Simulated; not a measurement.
Input (BLYP/def2-TZVPD):

Input:
```yaml
crystal:
  periodic: [false, false, false]
  atoms:
    - {symbol: C, position_ang: [-1.98934015, 0.02581278, 0.22437496]}
    - {symbol: C, position_ang: [-0.78324997, 0.42045104, -0.53685828]}
    - {symbol: C, position_ang: [0.51000386, -0.08312803, 0.05906458]}
    - {symbol: O, position_ang: [0.62534061, -0.74636294, 1.05441797]}
    - {symbol: O, position_ang: [1.57293551, 0.31084764, -0.68218178]}
    - {symbol: H, position_ang: [-1.89823571, -0.56949993, 1.11944023]}
    - {symbol: H, position_ang: [-2.96565995, 0.33516932, -0.11760314]}
    - {symbol: H, position_ang: [-0.81917032, 0.06992487, -1.57791148]}
    - {symbol: H, position_ang: [-0.69374103, 1.51175390, -0.63171011]}
    - {symbol: H, position_ang: [2.36611558, -0.04204055, -0.24959265]}
basis:
  gaussian:
    orbitals: def2-TZVPD
hamiltonian:
  xc: {name: BLYP}
magnetization: {spin_polarized: true, initial_magnetization: 1}
output: {forces: true}
```

End of the output:

```
integrals: 0.14 GiB planned
1145 factors; their error is unknown
mean field: 1.45 GiB planned
mean field evaluation 1: about -7272.8167 eV, gradient 6.0e1 eV
mean field evaluation 2: about -7232.3823 eV, gradient 1.1e2 eV
mean field evaluation 4: about -7285.8380 eV, gradient 1.3e1 eV
mean field evaluation 8: about -7286.3694 eV, gradient 1.3e-1 eV
mean field evaluation 16: about -7286.3285 eV, gradient 7.1e-3 eV
mean field -7286.32850051 eV, -267.7676335428 hartree, gradient 1.2e-5 eV, S^2 0.753203; 0 other end points of the search recorded, 0 dependent functions left out
the calculation of the forces begins
reference -7286.32889217 eV, -267.7676479360 hartree; 20, 19 occupied and 216, 217 virtual orbitals, 1145 factors
Total energy: -7286.32889217 eV, -267.7676479360 hartree
Atom 0 at    -1.989340     0.025813     0.224375 Å, force    -0.050304     0.014261    -0.015063 eV/Å
Atom 1 at    -0.783250     0.420451    -0.536858 Å, force    -0.131871    -0.007601     0.029063 eV/Å
Atom 2 at     0.510004    -0.083128     0.059065 Å, force    -0.335185     0.257820    -0.348436 eV/Å
Atom 3 at     0.625341    -0.746363     1.054418 Å, force     0.099763    -0.656353     0.986931 eV/Å
Atom 4 at     1.572936     0.310848    -0.682182 Å, force     0.227646     0.434929    -0.692926 eV/Å
Atom 5 at    -1.898236    -0.569500     1.119440 Å, force    -0.003252    -0.125749     0.192048 eV/Å
Atom 6 at    -2.965660     0.335169    -0.117603 Å, force    -0.218024     0.061473    -0.064771 eV/Å
Atom 7 at    -0.819170     0.069925    -1.577911 Å, force    -0.025114    -0.043008    -0.246960 eV/Å
Atom 8 at    -0.693741     1.511754    -0.631710 Å, force    -0.000041     0.245208    -0.057818 eV/Å
Atom 9 at     2.366116    -0.042041    -0.249593 Å, force     0.436382    -0.180981     0.217932 eV/Å
Dipole moment:     0.015262     0.199363    -0.305815 e Å
```

It need not be the lowest isomer of its formula.
